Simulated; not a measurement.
Reactions of `CSC(O)S`.

Gas-phase electronic energies from the program, PBE0-D4/def2-TZVP geometries. CBS: MP2 limit from def2 TZ/QZ plus the TZ coupled-cluster correction, frozen cores. This one scheme is used for every species, atoms too. DFT in def2-TZVPP. Open shells (•) are unrestricted, without spin–orbit coupling. Spin–orbit coupling would lower the free atoms: a little for C, O, S. Elements past krypton have def2 core potentials. Bonds to Te, Y are less sure, by a few kJ/mol each and by 10 to 20 or more in all where they break to atoms, as the def2 sets lack core-valence functions. One conformer a species, not always the lowest.

| reaction | CCSD(T)/CBS(def2) (kJ/mol) |
| --- | --- |
| `CSC(O)S` → 2 C• + 6 H• + O• + 2 S• | 3871 |
| `CSC(O)S` + H₂ → `CSCS` + H₂O | -107 |
| `CSC(O)S` + H₂O → `CSC(O)O` + H₂S | 2 |
| `CSC(O)S` + SiH₄ → `CSC([SiH3])S` + H₂O | -78 |
| `CSC(O)S` + H₂ → `CSCO` + H₂S | -74 |
| `CSC(O)S` + `FC(F)(F)[TeH]` → `C[Te]C(F)(F)F` + `OC(S)S` | ? |
| `CSC(O)S` + H₂S → `OC(S)S` + CH₃SH | 10 |
| `CSC(O)S` → `CC(O)(S)S` | ? |
| `CSC(O)S` + CH₃OH → `COC(O)S` + CH₃SH | ? |
| `CSC(O)S` + `[NH2][Y]([NH2])[OH]` → `C[O][Y]([NH2])[NH2]` + `OC(S)S` | 52 |

Question: Fill in the missing values. (Estimate.)

Answer: The calculation gave: `CSC(O)S` + `FC(F)(F)[TeH]` → `C[Te]C(F)(F)F` + `OC(S)S`: -23.5 kJ/mol; `CSC(O)S` → `CC(O)(S)S`: -22.6 kJ/mol; `CSC(O)S` + CH₃OH → `COC(O)S` + CH₃SH: +3.2 kJ/mol.

Largest T1 diagnostic: 0.013, for `C[O][Y]([NH2])[NH2]`.

Wall times of runs on species here (2 to 13 atoms): PBE0-D4/def2-TZVPP single point (18 runs), 0.05 to 8.5 s each; CCSD(T)/def2-TZVPP single point (18 runs), 0.1 s to 13 min each. They ran on 2 to 4 threads of various AMD EPYC, Arm Neoverse and Intel Xeon processors (where recorded). Some hosts were shared, so the times are rough. The program was a development build.
